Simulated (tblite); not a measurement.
Compound: C2H7FOSi3.
Bonds: C1–C2 (double), C2–F3, C2–Si4, Si4–Si5, Si5–O6, O6–Si7, Si4–Si7. Hydrogens: H8, H9 on C1; H10 on Si4; H11, H12 on Si5; H13, H14 on Si7.

The geometry is computed with GFN2-xTB (gas phase).

(1) What internal coordinates does the optimisation give?

Results:

(1) 
| bond | length (Å) | order |
| --- | --- | --- |
| C1=C2 | 1.322 | double |
| C2–F3 | 1.364 | single |
| C2–Si4 | 1.894 | single |
| Si4–Si5, Si4–Si7 | 2.354 | single |
| Si5–O6, O6–Si7 | 1.663 | single |
| C1–H8 | 1.073 | single |
| C1–H9 | 1.077 | single |
| Si4–H10 | 1.477 | single |
| Si5–H11, Si7–H14 | 1.460 | single |
| Si5–H12, Si7–H13 | 1.461 | single |

Bonds in one row agree within 0.01 Å and their mean is given. Orders are formal, as drawn. A selection of angles:
| angle | degrees |
| --- | --- |
| C2–C1–H8 | 119.7 |
| C2–C1–H9 | 122.6 |
| H8–C1–H9 | 117.7 |
| C1–C2–F3 | 118.2 |
| C1–C2–Si4 | 128.9 |
| F3–C2–Si4 | 112.9 |
| C2–Si4–Si5 | 118.1 |
| C2–Si4–H10 | 103.4 |
| Si5–Si4–Si7 | 73.6 |
| Si5–Si4–H10 | 121.4 |
| Si4–Si5–O6 | 85.1 |
| Si4–Si5–H11 | 121.9 |
| Si4–Si5–H12 | 120.1 |
| O6–Si5–H11 | 106.8 |
| O6–Si5–H12 | 105.8 |
| H11–Si5–H12 | 110.8 |
| Si5–O6–Si7 | 116.0 |

Dihedral angles: C1–C2–Si4–Si5 137° (anticlinal); C2–Si4–Si5–O6 117° (anticlinal); Si4–Si5–O6–Si7 -5° (synperiplanar); Si5–O6–Si7–Si4 5° (synperiplanar); C2–Si4–Si7–O6 -117° (anticlinal).

Si4 (SiH silicon) has angles from 73.6° to 121.4°. Si5 (oxygen-bound silicon) has angles from 85.1° to 121.9°. The 4-membered ring Si4–Si5–O6–Si7 has internal angles of 73.6° to 116.0°; it is almost planar, 0.03 Å rms from its mean plane, widest ring torsion 5°. O6 (siloxane oxygen) is bent (angle 116.0°).

Point group: Cs (every atom within 0.08 Å of its image). Its GFN2-xTB frequencies are all real (lowest 37 cm⁻¹). The numbers are those of one conformer. 3 starts were optimised and ended at 0.00, 0.02 and 0.53 kcal/mol (GFN2-xTB); the lowest of these is shown.

Wall times with 14 atoms in the input: GFN2-xTB geometry optimisation, 0.47 s; GFN2-xTB harmonic vibrations run, 0.59 s. They ran on one thread of Arm Neoverse V1. Each time covers all that its run computed. The hosts were shared, so the times are rough.
